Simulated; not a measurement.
Reactions of `CO[SiH](F)[SiH3]`.

Gas-phase electronic energies from the program, PBE0-D4/def2-TZVP geometries. CCSD(T)/CBS adds triple-zeta CCSD(T) − MP2 to the extrapolated MP2 energy (def2 sets, frozen cores). This one scheme is used for every species. Functionals use def2-TZVPP. For Ge, Se outer-core shells are correlated without core-valence functions, which leaves a few kJ/mol of doubt a bond. Scalar relativity is left out up to krypton. Each species was taken in one conformer, which may not be the lowest.

```tsv
reaction	CCSD/CBS(def2) (kJ/mol)	PBE-D4 (kJ/mol)	CCSD(T)/CBS(def2) (kJ/mol)
`CO[SiH](F)[SiH3]` → `C[SiH](F)[SiH2]O`	-70	-69	-70
`CO[SiH](F)[SiH3]` + H₂ → `CO[SiH2][SiH3]` + H–F	128	125	129
`CO[SiH](F)[SiH3]` + CH₄ → `CO[SiH](C)[SiH3]` + H–F	154	144	151
`CO[SiH](F)[SiH3]` + NH₃ → `CO[SiH](N)[SiH3]` + H–F	88	81	86
`CO[SiH](F)[SiH3]` → `C[SiH2]O[SiH2]F`	-223	-188	-220
`CO[SiH](F)[SiH3]` + HCl → `F[SiH]([SiH3])Cl` + CH₃OH	7	-1	7
`CO[SiH](F)[SiH3]` + NH₃ → `CO[SiH](N)F` + SiH₄	-87	-64	-84
`CO[SiH](F)[SiH3]` + `[CH3][Ge]([NH2])([OH])[Cl]` → `C[O][Ge]([CH3])([NH2])[Cl]` + `O[SiH](F)[SiH3]`	3	3	2
`CO[SiH](F)[SiH3]` + `CC[SeH]` → `CC[Se][SiH3]` + `CO[SiH2]F`	-70	-55	-70
`CO[SiH](F)[SiH3]` + `O[SiH3]` → `F[SiH]([SiH3])O[SiH3]` + CH₃OH	-16	-12	-15
```

Largest T1 diagnostic: 0.013, for `F[SiH]([SiH3])O[SiH3]`.

Wall-clock times of runs on species here (2 to 15 atoms): PBE-D4/def2-TZVPP single point (23 runs), 0.1 to 13 s each on 2 to 4 threads, plus one NVIDIA H100 GPU for 3 of the runs; PBE0-D4/def2-TZVP vibrational analysis (19 runs), 0.15 s to 11 min each on 2 to 4 threads. They ran on various AMD EPYC and Arm Neoverse processors (where recorded). Some hosts and some GPUs were shared with other jobs. The program was a development build.
